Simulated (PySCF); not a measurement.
## Zero-point energy and free energy from harmonic frequencies

System: the open-chain propargyl cation HCCCH$_{2}$⁺ (C$_{3}$H$_{3}$, charge +1, singlet; not the cyclic isomer, cyclopropenyl), at the geometry optimised at the base level (a state made from the parent by changing its charge). Level: HF/6-31G, frequencies run with PySCF. Sums are taken with unrounded values, so a last digit can differ.

Electronic energy -114.913119 Eh; harmonic frequencies (cm⁻¹, unscaled): 346, 395, 822, 1073, 1163, 1226, 1292, 1619, 2195, 3310, 3423, 3567. At 298.15 K and 1 atm the ideal-gas enthalpy is -114.861968 Eh and the entropy 58.09 cal/(mol K).

### Question
Work out the zero-point energy, the thermal part of the enthalpy and the Gibbs energy.

### Answer
The frequencies add up to 20431 cm⁻¹; half of that over 219474.6 cm⁻¹/Eh is 0.04655 Eh = 29.21 kcal/mol (the program: 29.21). H - E - ZPE = 2.89 kcal/mol comes from translation, rotation, pV and thermally filled vibrations (RT = 0.592 kcal/mol). TS = 298.15 × 58.09/1000 = 17.32 kcal/mol = 0.02760 Eh, so G = H - TS = -114.88957 Eh.
